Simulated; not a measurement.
C$_{2}$H$_{10}$BN, charge -1, doublet, at the geometry of the source list (a state made from the parent by changing its charge; the spin is typed, not shown lowest) (a gas-phase anion, which may not be bound at this level). Base run: HF/3-21G.

The program was given this input:
Input:
```yaml
crystal:
  periodic: [false, false, false]
  atoms:
    - {symbol: B, position_ang: [1.25460000, 0.28220000, 0.81690000]}
    - {symbol: H, position_ang: [1.84900000, -0.72330000, 1.06550000]}
    - {symbol: H, position_ang: [1.76290000, 0.91750000, -0.05490000]}
    - {symbol: H, position_ang: [1.03460000, 0.93010000, 1.79660000]}
    - {symbol: C, position_ang: [-0.10710000, -1.14110000, -0.83750000]}
    - {symbol: N, position_ang: [-0.21740000, -0.18940000, 0.25800000]}
    - {symbol: C, position_ang: [-1.03850000, 0.95350000, -0.11320000]}
    - {symbol: H, position_ang: [-1.08970000, -1.47870000, -1.18160000]}
    - {symbol: H, position_ang: [0.41760000, -0.66330000, -1.66360000]}
    - {symbol: H, position_ang: [0.47850000, -1.99910000, -0.51580000]}
    - {symbol: H, position_ang: [-0.63880000, -0.65320000, 1.05850000]}
    - {symbol: H, position_ang: [-2.04080000, 0.64840000, -0.42920000]}
    - {symbol: H, position_ang: [-0.55050000, 1.48220000, -0.93080000]}
    - {symbol: H, position_ang: [-1.11440000, 1.63410000, 0.73130000]}
basis:
  gaussian:
    orbitals: 3-21G.json
hamiltonian:
  xc: hf
total_charge: -1
magnetization: {spin_polarized: true, initial_magnetization: 1}
```
The basis file holds 3-21G in the JSON format of the Basis Set Exchange.

The bond that is stretched is that between atoms 13 and 7. A test that says stable can miss a lower solution.

Each row names what was changed in the base input (with any setting that the change needs).

```csv
change,ΔE vs base (kcal/mol),<S^2>,stability test says
base,0.000,0.754,minimum
spin_polarized = on; lower_state_search = off,0.000,0.754,undecided (no full test)
spin_polarized = on; lower_state_search = standard,0.000,0.754,minimum
bond × 1.25,7.32,0.756,minimum
spin_polarized = on; lower_state_search = off; bond × 1.25,7.32,0.756,undecided (no full test)
spin_polarized = on; lower_state_search = standard; bond × 1.25,7.32,0.756,minimum
bond × 1.5,-6.68,0.758,minimum
spin_polarized = on; lower_state_search = off; bond × 1.5,-6.68,0.758,undecided (no full test)
spin_polarized = on; lower_state_search = standard; bond × 1.5,-6.68,0.758,minimum
bond × 1.8,-12.37,0.762,minimum
spin_polarized = on; lower_state_search = off; bond × 1.8,-12.37,0.762,undecided (no full test)
spin_polarized = on; lower_state_search = standard; bond × 1.8,-12.37,0.762,minimum
bond × 2.2,-11.12,0.762,minimum
spin_polarized = on; lower_state_search = off; bond × 2.2,-11.12,0.762,undecided (no full test)
spin_polarized = on; lower_state_search = standard; bond × 2.2,-11.12,0.762,minimum
bond × 3.0,-7.15,0.751,minimum
spin_polarized = on; lower_state_search = off; bond × 3.0,-7.15,0.751,undecided (no full test)
spin_polarized = on; lower_state_search = standard; bond × 3.0,-7.15,0.751,minimum
```

A gas-phase anion may not be bound at this level; its values then depend on the basis.

On stretching, the SCF can end on different states; <S^2> shows the spin contamination of each.
